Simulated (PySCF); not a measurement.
Problem. Give a PBE0-D3(BJ)/def2-SVP geometry of `[O+]#[N]->[Mo-]1234([Br])(<-[N]#[O+])<-[cH]5[cH]->1[cH]->2[cH-]->3[cH]->45` (MoCp(NO)2Br). (Singlet state.)

Solution. 
Z-matrix in Å and degrees, rows numbered from 1:
```
Mo
C   1  2.3762
C   2  1.4277  1   70.17
C   3  1.4200  1   72.17  2   115.27
C   4  1.4282  1   74.48  3   115.22
C   5  1.4169  1   73.93  4   116.05
H   2  1.0890  1  121.24  3   121.21
H   3  1.0895  1  119.65  2  -122.91
H   4  1.0894  1  119.71  3  -121.79
H   5  1.0890  1  121.31  4  -121.16
H   6  1.0884  1  120.01  2   121.02
N   1  1.8085  2  151.66  3    35.29
O  12  1.1593  1  170.28  2   -10.74
N   1  1.8080  2  100.61  3   -79.58
O  14  1.1592  1  170.27  2    48.50
Br  1  2.5164  2  100.79  3   176.47
```

Mo1 (molybdenum bonded to Br, 5 C and 2 N) has angles from 34.5° to 151.7°. The 5 C–Mo bonds span 2.320 Å (Mo1–C4) to 2.406 Å (Mo1–C6), a spread of 0.086 Å.

The calculation used PBE0-D3(BJ)/def2-SVP geometry optimisation, gas phase, def2 core potentials past Kr (PySCF 2.14.0).

Point group: Cs (tolerance 0.08 Å). PBE0-D3(BJ)/def2-SVP frequencies: not computed here. Torsions: Mo1–C2–C3–Mo1 0°, Mo1–C2–C6–Mo1 0°, Mo1–C3–C4–Mo1 0°, Mo1–C4–C5–Mo1 0°, Mo1–C5–C6–Mo1 0°.

The PBE0-D3(BJ)/def2-SVP geometry optimisation behind this (16 atoms in its input) took 5.3 min of wall time on one thread of AMD EPYC 9R14, with a peak memory of 1.2 GiB. The host was shared, so the time is rough.
